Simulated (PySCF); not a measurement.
C₃H₁₂Si₂.
Bonds: C1–C2, C2–C3, C3–Si4, Si4–Si5. Hydrogens: H6, H7, H8 on C1; H9, H10 on C2; H11, H12 on C3; H13, H14 on Si4; H15, H16, H17 on Si5.

Torsions of this conformer, `[CH3:1][CH2:2][CH2:3][SiH2:4][SiH3:5]`: C1–C2–C3–Si4 180°, C2–C3–Si4–Si5 62°.

The closed-shell ground state was solved at several levels (PySCF, density fitting, gas phase, non-relativistic). Geometry: PBE0-D3(BJ)/def2-SVP, one conformer, isolated molecule.

```tsv
level	basis functions	HOMO (eV)	LUMO (eV)	gap (eV)	dipole (D)
LC-wPBE/def2-SVPD	204	-10.54	2.12	12.66	0.98
PBE0/6-31+G*	122	-7.97	0.01	7.98	1.02
BHandHLYP/def2-SVPD	204	-8.98	0.89	9.87	0.97
wB97X-D/pcSseg-2	362	-9.76	1.75	11.51	0.99
PBE0/def2-TZVP	239	-7.93	0.16	8.09	1.05
```

Q: What might B3LYP/def2-SVPD (204 basis functions) give for the same quantities?

A: HOMO -7.76 eV, LUMO -0.04 eV, gap 7.72 eV, dipole 1.00 D.

Q: Over all these levels, which gives the widest orbital gap and which the narrowest?

A: LC-wPBE/def2-SVPD (range-separated hybrid) has the widest, 12.66 eV, and B3LYP/def2-SVPD (global hybrid, 20 % exact exchange) the narrowest, 7.72 eV. The two share the basis. From the narrowest to the widest the HOMO moves by -2.78 eV and the LUMO by +2.16 eV.

Q: How far do the dipole and the HOMO energy spread over the levels?

A: The dipole runs from 0.97 to 1.05 D (mean 1.00 D) and the HOMO from -10.54 to -7.76 eV.

Wall-clock times with 17 atoms in the input: TDDFT PBE0/6-31+G*, 26 s; TDDFT PBE0/def2-TZVP, 34 s; TDDFT BHandHLYP/def2-SVPD, 75 s; wB97X-D/pcSseg-2 NMR shielding, 84 s; TDDFT B3LYP/def2-SVPD, 92 s; TDDFT LC-wPBE/def2-SVPD, 2 min. They ran on one thread of Arm Neoverse N1 or Arm Neoverse V2 (where recorded). Each time covers all that its run computed. Some hosts were shared with other jobs.
